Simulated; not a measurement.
Reactions of `BBC[SiH3]`.

Program: an electronic-structure code. Geometries: PBE0-D4/def2-TZVP. ΔE: electronic, gas phase. CCSD(T)/CBS is the MP2 limit (def2-TZVPP, def2-QZVPP) plus CCSD(T) − MP2 in def2-TZVPP, frozen cores. This one scheme is used for every species. Functionals use def2-TZVPP. Elements past krypton have def2 core potentials. For Sn outer-core shells are correlated without core-valence functions, which leaves a few kJ/mol of doubt a bond. Each species was taken in one conformer, which may not be the lowest. Close contacts that the SMILES don't draw, and that count in the energies: O···B 1.66 Å in `BC(O)O`.

| reaction | r2SCAN-D4 (kJ/mol) | PBE-D4 (kJ/mol) |
| --- | --- | --- |
| `BBC[SiH3]` + `OC(O)F` → `FBC[SiH3]` + `BC(O)O` | -170 | -173 |
| `BBC[SiH3]` + `[CH3][AlH2]` → `[CH3][AlH][SiH3]` + `BBC` | 1 | -7 |
| `BBC[SiH3]` + `NCS` → `BNCS` + `BC[SiH3]` | -163 | -161 |
| `BBC[SiH3]` + `C[O][SnH]([OH])[Cl]` → `C[O][SnH]([Cl])[O][SiH3]` + `BBC` | -90 | -77 |

Task: Give the CCSD(T)/CBS values in the same order. (An estimate is asked.)

Result: the program gave: -173, 6, -167, -94 kJ/mol.

Largest T1 diagnostic: 0.013, for `C[O][SnH]([OH])[Cl]`.

Wall time of a run on species here: CCSD(T)/def2-QZVPP single point, 6.2 min. It ran on 2 threads (processor not recorded). Development build of the program.
